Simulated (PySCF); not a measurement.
silver atom (Ag), doublet (core potentials on Ag).

Input for PySCF:
```python
from pyscf import gto, scf, dft

mol = gto.M(
    atom='''
Ag    0.00000000    0.00000000    0.00000000
''',
    basis='def2-svpd',
    ecp={'Ag': 'def2-svpd'},
    spin=1,
    verbose=4,
)

mf = dft.UKS(mol)
mf.xc = 'bhandhlyp'
mf.kernel()
```

What does this run give for the HOMO energy, dipole moment, number of basis functions, total energy?


The HOMO energy is -5.81 eV and the dipole moment is 0.00 D. The number of basis functions is 34 and the total energy is -146.843137 Ha.

These values belong to the state on which the SCF converged, which isn't shown to be the lowest.
